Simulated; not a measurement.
Consider the substitution at a C–B bond: `N#CB(N)O` + CH₃SH → `CSC#N` + `NBO`.

Calculated with an electronic-structure code (gas phase, PBE0-D4/def2-TZVP geometries, no zero-point term in ΔE). CBS: MP2 limit from def2 TZ/QZ plus the TZ coupled-cluster correction, frozen cores. This one scheme is used for every species. Each species was taken in one conformer, which may not be the lowest.

`N#CB(N)O`:

Cartesian coordinates in Å:
```
N 1.471 1.199 1.785
C 0.775 0.706 1.012
B -0.199 0.065 -0.023
N 0.259 -0.974 -0.826
O -1.478 0.521 -0.134
H 1.193 -1.336 -0.772
H -0.331 -1.420 -1.508
H -1.690 1.238 0.465
```

CH₃SH:

Z-matrix (Å, degrees):
```
C
S 1 1.806
H 1 1.089 2 111.5
H 1 1.089 2 111.5 3 -123.8
H 1 1.090 2 106.2 3 118.1
H 2 1.342 1 97.1 3 61.9
```

`CSC#N`:

Cartesian coordinates in Å:
```
C 0.960 0.082 -0.057
S -0.531 1.053 -0.388
C -1.697 -0.066 0.071
N -2.521 -0.815 0.380
H 1.022 -0.172 0.999
H 1.792 0.732 -0.329
H 0.976 -0.813 -0.676
```

`NBO`:

Cartesian coordinates in Å:
```
N -0.284 0.987 -0.295
B 0.306 -0.238 0.026
O -0.486 -1.238 0.529
H -1.266 1.165 -0.172
H 0.238 1.758 -0.666
H 1.485 -0.397 -0.141
H 0.007 -2.036 0.718
```

```csv
species,CCSD(T)/CBS(def2) energy (Eh)
`N#CB(N)O`,-249.33247
CH₃SH,-438.22835
`CSC#N`,-530.35679
`NBO`,-157.17416
```

**Question.** Work out ΔE.

**Answer.** ΔE = (-530.35679) + (-157.17416) − (-249.33247) − (-438.22835) = 0.02987 Eh = +78.4 kJ/mol.

**Question.** What do rigid-rotor, harmonic-oscillator terms from PBE0-D4/def2-TZVP frequencies (298.15 K, 1 bar) make of the CCSD(T)/CBS value? (Best estimate.)

**Answer.** The program gave: ΔZPE = +1.5 kJ/mol, ΔH = +79.4 kJ/mol, ΔS = -1 J/(mol·K), ΔG = +79.6 kJ/mol.

Largest T1 diagnostic among the species: 0.013.

At CCSD(T), def2-SVP lies +7.5 kJ/mol from the extrapolated value and def2-TZVPP +0.6 kJ/mol. In def2-TZVPP, CCSD(T) changes the Hartree–Fock value by −9.6 kJ/mol (the triples alone add −3.6 kJ/mol) and MP2 changes it by −13.6 kJ/mol. From r2SCAN to r2SCAN0 (25 % exact exchange), in def2-TZVPP and without D4, ΔE moves by +4.1 kJ/mol.

Wall times of runs on species here (6 to 8 atoms): CCSD(T)/def2-SVP single point (4 runs), 0.2 to 3.5 s each; PBE0-D4/def2-TZVPP single point (4 runs), 0.35 to 2.7 s each; PBE0-D4/def2-TZVP relaxation (4 runs), 2.7 to 26 s each; CCSD(T)/def2-TZVPP single point (4 runs), 1.4 to 77 s each; PBE0-D4/def2-TZVP vibrational analysis (4 runs), 7.5 s to 1.7 min each. They ran on 2 to 4 threads of Arm Neoverse V1 or Intel Xeon 6975P-C (where recorded). Some hosts were shared, so the times are rough. The program was a development build.
